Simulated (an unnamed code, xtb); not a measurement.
## Ranking isomers of C2H7BGe

10 gas-phase structures of C2H7BGe, found in a search over its isomers (lower ones may exist). Each was relaxed with GFN2-xTB; where two conformers were screened, the lower at r2SCAN-D4/def2-SVP is listed:

A. `BC[CH2][GeH]`, a singlet
B. a singlet given by its coordinates
C. `CC[BH][GeH]`, a singlet
D. `B[CH2][Ge][CH3]`, a singlet
E. `CB[CH2][GeH]`, a singlet
F. `B[C@@H](C)[GeH]`, a singlet
G. a singlet given by its coordinates
H. `[BH2][Ge][CH2]C`, a singlet
I. `C[BH][Ge][CH3]`, a singlet
J. `C[B](C)[GeH]`, a singlet

G (Å):

```yaml
atoms:
  - { symbol: C, position_ang: [-0.2690, 1.3851, -0.8938] }
  - { symbol: C, position_ang: [-0.4254, 2.7371, -1.0939] }
  - { symbol: B, position_ang: [-0.0739, 0.8090, 0.5615] }
  - { symbol: Ge, position_ang: [-2.2812, 2.2676, 0.0711] }
  - { symbol: H, position_ang: [-0.0634, -0.3646, 0.6709] }
  - { symbol: H, position_ang: [0.6422, 1.4395, 1.2613] }
  - { symbol: H, position_ang: [-0.4790, 0.7407, -1.7413] }
  - { symbol: H, position_ang: [0.0225, 3.4321, -0.3938] }
  - { symbol: H, position_ang: [-0.6179, 3.1511, -2.0780] }
  - { symbol: H, position_ang: [-1.3156, 1.1850, 1.0524] }
  - { symbol: H, position_ang: [-2.7907, 1.0305, -0.8165] }
```

Close contacts (Å): C1–C2 1.38, C1–B3 1.58, C1–Ge4 2.40, C2–Ge4 2.24, C1–H7 1.09, C2–H8 1.08, C2–H9 1.08, B3–H5 1.18, B3–H6 1.18, B3–H10 1.39, Ge4–H10 1.75, Ge4–H11 1.61.

B (Å):

```xyz
11

C    -1.1713    2.5874    1.2193
C    -0.8047    3.0515    0.0068
B    -0.3117    1.5562    2.0376
Ge   -1.1959    0.4006    0.4119
H     0.8481    1.5200    1.8390
H    -0.7196    1.1936    3.0784
H    -2.1590    2.8697    1.5737
H     0.1887    2.8714   -0.3747
H    -1.4331    3.7001   -0.5892
H    -0.7367    0.6900   -1.0651
H    -2.7173    0.5523    0.0188
```

Close contacts (Å): C1–C2 1.35, C1–B3 1.57, C1–Ge4 2.33, B3–Ge4 2.18, C1–H7 1.09, C2–H8 1.08, C2–H9 1.08, B3–H5 1.18, B3–H6 1.18, Ge4–H10 1.57, Ge4–H11 1.58.

Estimate their order in r2SCAN-D4/def2-SVP energy at these geometries, lowest first.

Calculated order at r2SCAN-D4/def2-SVP: E (0.0), J (2.0), D (6.2), I (9.9), G (10.2), F (15.5), B (15.6), C (15.8), A (22.4), H (23.7) kcal/mol. Less than 1 kcal/mol parts I and G; F and B; B and C, so the order within those pairs means little.

Energies above the lowest of each column, in kcal/mol; the last columns are at B3LYP-D3(BJ)/def2-SVP geometries and were run for some of them only (a dash: not run or not comparable):

| structure | GFN2-xTB | HF/STO-3G | r2SCAN-D4/def2-SVP | B3LYP-D3(BJ)/def2-SVP | CCSD(T)/def2-SVP + ΔMP2/def2-TZVPP |
| --- | --- | --- | --- | --- | --- |
| E | 0.0 | 2.8 | 0.0 | 0.0 | 0.0 |
| J | 16.4 | 7.2 | 2.0 | 5.0 | 6.5 |
| D | 0.2 | 0.0 | 6.2 | 6.0 | 4.5 |
| I | 18.3 | 5.4 | 9.9 | 12.2 | – |
| G | 13.0 | 41.3 | 10.2 | – | – |
| F | 1.2 | 17.1 | 15.5 | – | – |
| B | 19.1 | 39.1 | 15.6 | – | – |
| C | 16.6 | 17.1 | 15.8 | – | – |
| A | 6.4 | 23.2 | 22.4 | – | – |
| H | 18.8 | 16.3 | 23.7 | – | – |

CCSD(T)/def2-SVP + ΔMP2/def2-TZVPP puts E lowest of those it was run on; HF/STO-3G picks D. CCSD(T)/def2-SVP + ΔMP2/def2-TZVPP orders those it was run on as E (0.0), D (4.5), J (6.5) kcal/mol. Flexible structures stand in one conformer each, not always the lowest. Frequencies (B3LYP-D3(BJ)/def2-SVP) were run for D, E, J alone. The ΔMP2 step shifts differences by up to 4.3 kcal/mol, which makes them less sure. ΔMP2 is the change of the MP2 energy from the smaller to the larger basis.

Over these structures GFN2-xTB departs from r2SCAN-D4/def2-SVP by 7.3 kcal/mol on average once a common shift is removed. The r2SCAN-D4/def2-SVP energy: about 4.8 s on a shared host (unnamed code, xtb 6.7.1).

Hardware used for the timed runs behind this: 2 threads of AMD EPYC (Zen 3). The machines were shared, and the unnamed code was a development build.
